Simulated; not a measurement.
**Molecular dynamics of CH₄AlFSi**

Input file:

```yaml
crystal:
  periodic: [false, false, false]
  atoms:
    - { symbol: F, position_ang: [-0.658253, 0.278578, 3.028457] }
    - { symbol: Al, position_ang: [-0.382053, 0.035582, 1.410141] }
    - { symbol: C, position_ang: [0.648813, 0.677838, -0.089762] }
    - { symbol: Si, position_ang: [-0.47986, -0.786501, -0.752628] }
    - { symbol: H, position_ang: [1.685885, 0.304867, 0.035854] }
    - { symbol: H, position_ang: [0.682595, 1.633372, -0.633451] }
    - { symbol: H, position_ang: [-1.598618, -0.274892, -1.60449] }
    - { symbol: H, position_ang: [0.193591, -1.925843, -1.44992] }
basis:
  gaussian: { orbitals: def2-SVP }
hamiltonian:
  xc: pbe0
  dispersion: d4
md:
  timestep: 0.5
  n_steps: 300
  ensemble: nve
  temperature: 700.0
  initial_velocities: maxwell_boltzmann
  seed: 743663
scf:
  lower_state_search: "off"
```

Run as:

```bash
$ dft run input.yaml --threads 1 --pin off --max-ram 2048MiB --backend cpu --events-out ev --progress --plain --runs-dir out
```

It starts from a relaxed structure.

Output, in part (step lines, the closing report, with atoms numbered from 0):

```
md step     0: t =     0.00 fs  T =   700.0 K  F+E_penalty+E_count = -18276.31962689 eV  E_kin = 0.542892 eV  conserved = -18275.77673490 eV  (14 SCF iters)
[... lines left out ...]
Total energy: -18276.02501329 eV, -671.6315313036 hartree
Atom 0 at    -0.661374     0.237186     2.985927 Å, force    -0.045992     0.090691     0.232427 eV/Å
Atom 1 at    -0.415555     0.033272     1.365354 Å, force     0.399780     0.431232     1.533712 eV/Å
Atom 2 at     0.699430     0.626156    -0.106043 Å, force    -0.139095     1.913063    -0.637880 eV/Å
Atom 3 at    -0.455793    -0.744853    -0.668558 Å, force    -1.228857    -1.114955    -2.167258 eV/Å
Atom 4 at     1.787988     0.485777    -0.141162 Å, force     0.098930    -0.143391     0.175070 eV/Å
Atom 5 at     0.456968     1.543108    -0.738260 Å, force     0.372768    -0.692166     0.764155 eV/Å
Atom 6 at    -1.636000    -0.127047    -1.425267 Å, force     0.442226    -0.115889     0.144087 eV/Å
Atom 7 at     0.036376    -1.866945    -1.495282 Å, force     0.100240    -0.368586    -0.044314 eV/Å
Dipole moment:     0.097601     0.041929    -0.164696 e Å
```

The steps, from the saved trajectory:

```csv
time (fs),T (K),potential energy less start (eV),conserved less start (meV/atom)
0.0,700,0.000,0.00
5.0,495,0.160,0.08
10.0,306,0.306,0.09
15.0,235,0.361,0.07
20.0,173,0.410,0.15
25.0,251,0.350,0.18
30.0,369,0.258,0.14
35.0,432,0.209,0.15
40.0,423,0.216,0.16
45.0,343,0.278,0.11
50.0,324,0.293,0.15
55.0,385,0.246,0.14
60.0,450,0.195,0.09
65.0,312,0.302,0.15
70.0,232,0.364,0.10
75.0,257,0.344,0.09
80.0,307,0.306,0.10
85.0,459,0.188,0.08
90.0,586,0.088,0.05
95.0,431,0.210,0.10
100.0,296,0.315,0.13
105.0,248,0.352,0.11
110.0,239,0.359,0.19
115.0,345,0.277,0.18
120.0,371,0.256,0.16
125.0,285,0.324,0.23
130.0,282,0.326,0.19
135.0,376,0.252,0.15
140.0,425,0.215,0.18
145.0,427,0.213,0.10
150.0,321,0.295,0.11
```

All steps were run. The conserved energy stayed within 0.23 meV per atom of its start (net change 0.11 meV per atom), so the integration is sound. The temperature averaged 0.52 of the 700 K drawn at the start: a run that starts near a minimum puts about half its kinetic energy into the potential. A run of 0.15 ps of so small a system gives no equilibrium averages.

The same pairs are bonded in the first frame and the last. Pairs count as bonded within 1.25 times the sum of covalent radii (0.12 Å more for H–H).

Last frame:

```xyz
8
Properties=species:S:1:pos:R:3
F -0.661 0.237 2.986
Al -0.416 0.033 1.365
C 0.699 0.626 -0.106
Si -0.456 -0.745 -0.669
H 1.788 0.486 -0.141
H 0.457 1.543 -0.738
H -1.636 -0.127 -1.425
H 0.036 -1.867 -1.495
```

The run took 12 min on 1 thread of AMD EPYC 7R43 64-Core Processor (Zen 3), with other jobs on the host, peak memory 0.15 GiB.
